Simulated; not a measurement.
Fe(1,2-C2B9H11)(CO)3 (C₅H₁₁B₉FeO₃). The state is a singlet with charge 0. Geometry PBE-D4/def2-SVP, basis def2-TZVP.

```tsv
run	HOMO (eV)	LUMO (eV)
A	-9.67	1.22
B	-7.12	-3.43
C	-7.55	-2.99
D	-6.94	-3.55
E	-8.05	-2.41
F	-7.18	-3.35
```

Single mean-field runs in def2-TZVP are fitted with def2-universal-jkfit.

Question: The runs used B97M-V, HF, PBE, PBE0, r2SCAN, r2SCANh. Estimate which is which.

Answer: A HF (100 % exact exchange); B r2SCAN (0 % exact exchange); C r2SCANh (10 % exact exchange); D PBE (0 % exact exchange); E PBE0 (25 % exact exchange); F B97M-V (0 % exact exchange). Exact exchange lowers occupied and raises empty levels; among semilocal functionals meta-GGAs tend to open the gap a little, and such runs are hard to tell apart. The gap grows from 3.39 eV (PBE) to 10.89 eV (HF).

Time and hardware: 6 timed runs behind this (inputs of 29 atoms) took 2.9 to 9 s of wall time each (median 6.3 s), on one NVIDIA H100 GPU, with 2 threads of AMD EPYC 7R13. The hosts and some GPUs were shared, so the times are rough. The program was a development build.
